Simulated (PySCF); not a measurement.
H$_{4}$Al$_{2}$F$_{2}$O$_{4}$, singlet, geometry from GFN2-xTB (such geometries of metal compounds can be far from the true shape); DF-PBE0/STO-3G run with PySCF.

The PySCF input:
```python
from pyscf import gto, scf, dft

mol = gto.Mole()
mol.atom = '''
    Al    1.35802016    0.01634405   -0.02034823
    Al   -1.35802016   -0.01634405    0.02034823
    F    -0.01434739    1.19837546    0.00502590
    O     2.07830970    0.01884421    1.43971609
    H     2.36678436    0.01854016    2.33571943
    O     2.09992097    0.03132440   -1.47436273
    H     2.17978210    0.03621964   -2.41360397
    F     0.01434739   -1.19837546   -0.00502590
    O    -2.09992097   -0.03132440    1.47436273
    H    -2.17978210   -0.03621964    2.41360397
    O    -2.07830970   -0.01884421   -1.43971609
    H    -2.36678436   -0.01854016   -2.33571943
'''
mol.basis = 'sto-3g'
mol.verbose = 4
mol.build()

mf = dft.RKS(mol)
mf.xc = 'pbe0'
mf = mf.density_fit(auxbasis='def2-universal-jkfit')
mf.kernel()
```

The log (banner, timings and long lists left out):

```
PySCF version 2.14.0

[INPUT] verbose = 4
[INPUT] num. atoms = 12
[INPUT] num. electrons = 80
[INPUT] charge = 0
[INPUT] spin (= nelec alpha-beta = 2S) = 0
[INPUT] symmetry False subgroup None
[INPUT] Mole.unit = angstrom
[INPUT] Symbol           X                Y                Z      unit          X                Y                Z       unit  Magmom
[INPUT]  1 Al     1.358020160000   0.016344050000  -0.020348230000 AA    2.566286174038   0.030885778266  -0.038452581820 Bohr   0.0
[INPUT]  2 Al    -1.358020160000  -0.016344050000   0.020348230000 AA   -2.566286174038  -0.030885778266   0.038452581820 Bohr   0.0
[INPUT]  3 F     -0.014347390000   1.198375460000   0.005025900000 AA   -0.027112637702   2.264601413800   0.009497574529 Bohr   0.0
[INPUT]  4 O      2.078309700000   0.018844210000   1.439716090000 AA    3.927436135027   0.035610395934   2.720669107230 Bohr   0.0
[INPUT]  5 H      2.366784360000   0.018540160000   2.335719430000 AA    4.472574236304   0.035035824706   4.413870026525 Bohr   0.0
[INPUT]  6 O      2.099920970000   0.031324400000  -1.474362730000 AA    3.968275516531   0.059194537016  -2.786141767966 Bohr   0.0
[INPUT]  7 H      2.179782100000   0.036219640000  -2.413603970000 AA    4.119191180229   0.068445199930  -4.561050476463 Bohr   0.0
[INPUT]  8 F      0.014347390000  -1.198375460000  -0.005025900000 AA    0.027112637702  -2.264601413800  -0.009497574529 Bohr   0.0
[INPUT]  9 O     -2.099920970000  -0.031324400000   1.474362730000 AA   -3.968275516531  -0.059194537016   2.786141767966 Bohr   0.0
[INPUT] 10 H     -2.179782100000  -0.036219640000   2.413603970000 AA   -4.119191180229  -0.068445199930   4.561050476463 Bohr   0.0
[INPUT] 11 O     -2.078309700000  -0.018844210000  -1.439716090000 AA   -3.927436135027  -0.035610395934  -2.720669107230 Bohr   0.0
[INPUT] 12 H     -2.366784360000  -0.018540160000  -2.335719430000 AA   -4.472574236304  -0.035035824706  -4.413870026525 Bohr   0.0

nuclear repulsion = 600.15955218068
number of shells = 32
number of NR pGTOs = 156
number of NR cGTOs = 52
basis = sto-3g
ecp = {}

******** <class 'pyscf.df.df_jk.DFRKS'> ********
method = DFRKS
initial guess = minao
damping factor = 0
level_shift factor = 0
DIIS = <class 'pyscf.scf.diis.CDIIS'>
diis_start_cycle = 1
diis_space = 8
diis_damp = 0
SCF conv_tol = 1e-09
SCF conv_tol_grad = None
SCF max_cycles = 50
direct_scf = False
XC library pyscf.dft.libxc version 7.1.2
    S. Lehtola, C. Steigemann, M. J. T. Oliveira, and M. A. L. Marques,  SoftwareX 7, 1–5 (2018)
XC functionals = pbe0
    C. Adamo and V. Barone,  J. Chem. Phys. 110, 6158 (1999)
    M. Ernzerhof and G. E. Scuseria,  J. Chem. Phys. 110, 5029 (1999)
radial grids:
    Treutler-Ahlrichs [JCP 102, 346 (1995); DOI:10.1063/1.469408] (M4) radial grids

becke partition: Becke, JCP 88, 2547 (1988); DOI:10.1063/1.454033
pruning grids: <function nwchem_prune>
grids dens level: 3
symmetrized grids: False
atomic radii adjust function: <function treutler_atomic_radii_adjust>
small_rho_cutoff = 0
Set gradient conv threshold to 3.16228e-05
Initial guess from minao.
tot grids = 162448
******** <class 'pyscf.df.df.DF'> ********
auxbasis = def2-universal-jkfit
init E= -975.246430321248
  HOMO = -0.546366380078952  LUMO = -0.119071926139738  gap/eV = 11.62727
cycle= 1 E= -973.990487575087  delta_E= 1.26  |g|= 1.16  |ddm|= 4.38
  HOMO = 0.0704715510832408  LUMO = 0.271869965394358  gap/eV = 5.48033
cycle= 2 E= -974.190262286551  delta_E= -0.2  |g|= 0.931  |ddm|= 2.75
  HOMO = -0.0976030502824389  LUMO = 0.245641726322685  gap/eV = 9.34017
cycle= 3 E= -974.443365377759  delta_E= -0.253  |g|= 0.123  |ddm|= 1.35
  HOMO = -0.0943310583555201  LUMO = 0.229950178377244  gap/eV = 8.82414
cycle= 4 E= -974.449084266763  delta_E= -0.00572  |g|= 0.0247  |ddm|= 0.243
  HOMO = -0.0982970110946453  LUMO = 0.227626245622028  gap/eV = 8.86882
cycle= 5 E= -974.449301202076  delta_E= -0.000217  |g|= 0.00246  |ddm|= 0.0403
  HOMO = -0.0980190009330592  LUMO = 0.228194174025243  gap/eV = 8.87671
cycle= 6 E= -974.449303203859  delta_E= -2e-06  |g|= 0.000365  |ddm|= 0.0039
  HOMO = -0.0980051966125512  LUMO = 0.228209399258054  gap/eV = 8.87675
cycle= 7 E= -974.449303240709  delta_E= -3.68e-08  |g|= 0.00017  |ddm|= 0.000783
  HOMO = -0.0980050790335623  LUMO = 0.228209479632768  gap/eV = 8.87675
cycle= 8 E= -974.449303250269  delta_E= -9.56e-09  |g|= 1.08e-05  |ddm|= 0.000254
  HOMO = -0.098002918101883  LUMO = 0.228209122830101  gap/eV = 8.87668
cycle= 9 E= -974.449303250313  delta_E= -4.39e-11  |g|= 2.33e-07  |ddm|= 1.97e-05
  HOMO = -0.0980029280136822  LUMO = 0.228209165182573  gap/eV = 8.87668
Extra cycle  E= -974.44930325031  delta_E= 2.27e-12  |g|= 1.01e-07  |ddm|= 7.27e-07
converged SCF energy = -974.44930325031
```
